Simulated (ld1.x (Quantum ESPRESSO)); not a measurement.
## iron (Fe): ultrasoft pseudisation with LDA (PZ), scalar-relativistic reference atom.

- Element: iron (Fe)
- Generator: ld1.x (Quantum ESPRESSO) 7.5
- Type: ultrasoft
- Functional: LDA (PZ)
- Relativity: scalar-relativistic
- Frozen core: [Ne] 3s2
- Valence charge: 14
- Reference configuration: 3p6 3d6 4s1.75 4p0 (charge +0.25)
- Partial waves: 4s (bound): rcut 1.80, rcutus 2.45 bohr; 4s channel at -0.15 Ry: rcut 1.80, rcutus 2.45 bohr; 3p (bound): rcut 1.20, rcutus 1.25 bohr; 4p (bound, empty): rcut 1.20, rcutus 1.25 bohr; 3d (bound): rcut 0.70, rcutus 0.95 bohr; 3d channel at 1.15 Ry: rcut 0.70, rcutus 0.95 bohr
- Local potential: all-electron potential smoothed inside 2.15 bohr (lloc = -1)
- Core correction: Bessel-smoothed model core, default radius (core density twice the valence density)
- Augmentation charge: PSQ, inside the norm-conserving radii

All-electron outer shells of the reference configuration (LDA (PZ), scalar-relativistic, ld1.x):

| shell | level (eV) | outermost node (bohr) | outermost maximum (bohr) |
| --- | --- | --- | --- |
| 2p | -699.98 | – | 0.18 |
| 3s | -95.51 | 0.33 | 0.70 |
| 3p | -61.93 | 0.30 | 0.72 |
| 3d | -9.74 | – | 0.71 |
| 4s | -7.18 | 1.00 | 2.35 |
| 4p | -2.84 | 1.10 | 3.13 |

Results:

```json
{
 "Cutoffs needed": "120 Ry and 200 Ry (the cutoffs (Ry, on a coarse ladder) from which the occupation-weighted sum of valence levels, in a spherical-Bessel basis at the reference potential, stays within 10 and 1 mRy of its value at 400 Ry)",
 "Ghost test": "no extra level below or beside the all-electron valence levels (s, p, d, f tested) (spherical-Bessel basis up to 400 Ry, 20 bohr box)",
 "Configuration tests": "test run stopped at test 8 of 9 (negative rho)",
 "Lowest eigenvalue of the overlap operator": "0.34 (p channel)",
 "Density cutoff estimated by the generator": "828 Ry"
}
```

Generation and tests took about 2.7 s on one core of a shared server CPU.
